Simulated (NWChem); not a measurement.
|  | SMILES | formula | geometry optimised at |
|---|---|---|---|
| A | CN[Si](O)(F)F | CH5F2NOSi | PBE0/def2-SVP |
| B | [SiH3]C(Cl)=C=CCl | C3H4Cl2Si | PBE0/def2-SVP |
| C | C[Si](Cl)(Cl)C#C | C3H4Cl2Si | PBE0/def2-SVP |
| D | C=C=C(Cl)[SiH2]Cl | C3H4Cl2Si | PBE0/def2-SVP |

Q: Rank by solvation free energy in water, lowest first, as NWChem gives it at PBE0/def2-SVP with SMD on gas-phase geometries. Flexible species stand in one conformer each, which need not be the lowest.

A: A (-5.9 kcal/mol), C (0.2 kcal/mol), D (1.0 kcal/mol), B (1.9 kcal/mol)
